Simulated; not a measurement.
Relaxations of different proposals for one formula. AsH4. Multiplicity 2 throughout.

Calculation: frozen-core CCSD(T)/def2-TZVP, unrestricted.

```csv
,start,first stationary point,final structure,point group,ΔE (kcal/mol)
A,square pyramidal with the centre at the apex,"first-order saddle (C4v; four-coordinate with largest angles of 121° and 121°; against the end: As–H 1.60 against 1.51/1.65 Å; sorted bond angles differing by up to 52°, perhaps another electronic state)","same bonds, four-coordinate with largest angles of 173° and 97°",C2v,0.0
B,square planar,"first-order saddle (D4h; square planar; against the end: As–H 1.57 against 1.51/1.65 Å; sorted bond angles differing by up to 83°, perhaps another electronic state)","same bonds, four-coordinate with largest angles of 173° and 97°",C2v,0.0
C,tetrahedral,very flat minimum,"separated AsH3 + H (closest contact As···H 4.7 Å), [AsH3].[H]",C3v,1.7
D,seesaw,minimum,"same bonds, four-coordinate with largest angles of 173° and 97°",C2v,0.0
E,trigonal monopyramidal,"saddle of order 2 (C3v; trigonal monopyramidal; against the end: As–H 1.52/1.61 against 1.51/1.65 Å; sorted bond angles differing by up to 53°, perhaps another electronic state)","same bonds, four-coordinate with largest angles of 173° and 97°",C2v,0.0
```

A symmetric start tends to keep its symmetry and may stop on a saddle point; such points were followed down their imaginary modes. ΔE is the electronic energy of the final structure above the lowest one found. Bonds are judged by distance (1.2 times the sum of covalent radii, 1.32 for bridging hydrogen, 1.5 where pieces are held stiffly; atoms across a flat four-ring of two O, N, S or halogen bridges, and doubly bridged s-block atoms, are not joined). An optimiser finds the nearest stationary point, so a lower structure may exist.
C: Which piece holds the spin is not read from the run.
C: Distances between the pieces and their soft modes are only loosely converged.
